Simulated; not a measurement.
Ionisation ladder of ruthenium, from Ru22+ to Ru43+. Each ion is in the ground configuration listed by NIST, and IE = E(next ion) - E(this ion), with E = 0 for the bare nucleus. Calculated with a radial shooting solver on a logarithmic mesh with Libxc functionals: scalar-relativistic Kohn-Sham, PBEsol, spin-polarised, spherical densities, finite nucleus; open shells are filled with parallel spins first (spin-orbit coupling, left out, can overturn this in heavy ions); Fermi nuclear charge, rms radius 4.4809 fm.

\begin{tabular}{lrrrrrrrrr}
species & configuration & E (hartree) & IE, Delta-SCF (eV) & -e(HOMO) (eV) & HOMO & <r> HOMO (bohr) & IE, NIST (eV) & kind & error (eV) \\ \hline
Ru22+ & [Ar] 3d4 & -4252.55270 & 1049.8 & 1017.4 & 3d up & 0.336 & 1048 & theory & +1.8 \\
Ru23+ & [Ar] 3d3 & -4213.97376 & 1115.9 & 1082.9 & 3d up & 0.331 & 1115 & theory & +0.9 \\
Ru24+ & [Ar] 3d2 & -4172.96491 & 1183.2 & 1149.6 & 3d up & 0.327 & 1187 & theory & -3.8 \\
Ru25+ & [Ar] 3d1 & -4129.48312 & 1251.5 & 1217.5 & 3d up & 0.322 & 1253 & theory & -1.5 \\
Ru26+ & [Ar] & -4083.49045 & 1458.6 & 1428.1 & 3p & 0.355 & 1447 & semi-emp. & +11.6 \\
Ru27+ & [Ne] 3s2 3p5 & -4029.88766 & 1520.4 & 1490.0 & 3p down & 0.352 & 1507 & semi-emp. & +13.7 \\
Ru28+ & [Ne] 3s2 3p4 & -3974.01494 & 1581.4 & 1551.5 & 3p down & 0.349 & 1577 & semi-emp. & +4.4 \\
Ru29+ & [Ne] 3s2 3p3 & -3915.89826 & 1662.8 & 1631.0 & 3p up & 0.345 & 1659 & semi-emp. & +3.8 \\
Ru30+ & [Ne] 3s2 3p2 & -3854.79006 & 1727.3 & 1695.5 & 3p up & 0.342 & 1743 & semi-emp. & -15.7 \\
Ru31+ & [Ne] 3s2 3p1 & -3791.31366 & 1790.9 & 1759.7 & 3p up & 0.339 & 1794 & semi-emp. & -3.1 \\
Ru32+ & [Ne] 3s2 & -3725.49885 & 1947.5 & 1919.7 & 3s & 0.348 & 1949 & semi-emp. & -1.5 \\
Ru33+ & [Ne] 3s1 & -3653.92870 & 2016.9 & 1988.8 & 3s up & 0.346 & 2013.0 & semi-emp. & +3.8 \\
Ru34+ & [Ne] & -3579.80964 & 4798.3 & 4710.3 & 2p & 0.124 & 4758 & semi-emp. & +40.3 \\
Ru35+ & [He] 2s2 2p5 & -3403.47672 & 4976.4 & 4888.7 & 2p down & 0.123 & 4939 & semi-emp. & +37.4 \\
Ru36+ & [He] 2s2 2p4 & -3220.59710 & 5152.0 & 5066.1 & 2p down & 0.122 & 5136 & semi-emp. & +16.0 \\
Ru37+ & [He] 2s2 2p3 & -3031.26568 & 5393.5 & 5300.8 & 2p up & 0.120 & 5330 & semi-emp. & +63.5 \\
Ru38+ & [He] 2s2 2p2 & -2833.05643 & 5580.6 & 5488.3 & 2p up & 0.119 & 5647 & semi-emp. & -66.4 \\
Ru39+ & [He] 2s2 2p1 & -2627.97177 & 5764.8 & 5674.5 & 2p up & 0.118 & 5861 & semi-emp. & -96.2 \\
Ru40+ & [He] 2s2 & -2416.11892 & 6137.1 & 6068.9 & 2s & 0.136 & 6137 & semi-emp. & +0.1 \\
Ru41+ & [He] 2s1 & -2190.58435 & 6317.0 & 6248.2 & 2s up & 0.136 & 6311.7 & theory & +5.3 \\
Ru42+ & [He] & -1958.43722 & 26259 & 25980 & 1s & 0.0332 & 26229.9 & theory & +29.2 \\
Ru43+ & 1s1 & -993.43300 & 27033 & 26749 & 1s up & 0.0329 & 27033.6 & theory & -0.9 \\
\end{tabular}

Reference values: NIST Atomic Spectra Database (exp. = measured, semi-emp. = semi-empirical, theory = theoretical value adopted there). Errors are taken from the NIST values before rounding. The ionisation energy per charge of the ion left behind rises most, in proportion, at Ru42+ ([He]), from 150.41 to 610.68 eV. Against the entries that are not theoretical the mean signed error is +0.1 % and the largest -1.6 %. Open shells are spherical and high-spin; term and fine-structure splittings are not resolved.

Timing: 22 timed runs behind this took 0.02 to 0.12 s of wall time each (median 0.08 s), on one thread (processor not recorded).
